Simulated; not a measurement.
The same ligand exchange along the group F, Cl, Br, I.

Program: an electronic-structure code. Geometries: PBE0-D4/def2-TZVP. ΔE: electronic, gas phase. CCSD(T)/CBS adds triple-zeta CCSD(T) − MP2 to the extrapolated MP2 energy (def2 sets, frozen cores). This one scheme is used for every species. DFT in def2-TZVPP. B3LYP here is the variant with VWN-RPA as its local correlation; programs differ in this. Elements past krypton have def2 core potentials. For Br, I, Se, Zr outer-core shells are correlated without core-valence functions, which leaves a few kJ/mol of doubt a bond. Scalar relativity is left out up to krypton. Each species was taken in one conformer, which may not be the lowest.

| reaction | B3LYP-D4 (kJ/mol) | CCSD(T)/CBS(def2) (kJ/mol) |
| --- | --- | --- |
| `[OH][Zr]([OH])([OH])[F]` + `C[SeH]` → `C[Se][Zr]([OH])([OH])[OH]` + H–F | 88 | 75 |
| `[OH][Zr]([OH])([OH])[Cl]` + `C[SeH]` → `C[Se][Zr]([OH])([OH])[OH]` + HCl | 74 | 69 |
| `[OH][Zr]([OH])([OH])[Br]` + `C[SeH]` → `C[Se][Zr]([OH])([OH])[OH]` + HBr | 75 | 74 |
| `[OH][Zr]([OH])([OH])[I]` + `C[SeH]` → `C[Se][Zr]([OH])([OH])[OH]` + HI | 64 | 65 |

Largest T1 diagnostic: 0.017, for `[OH][Zr]([OH])([OH])[F]`.

Wall times of runs on species here: PBE0-D4/def2-TZVP vibrational analysis (10 runs), 1.2 s to 3.1 min each. They ran on 2 to 4 threads of various AMD EPYC and Arm Neoverse processors (where recorded), plus one NVIDIA H100 GPU for one of the runs. Some shared hosts and GPUs; development build.
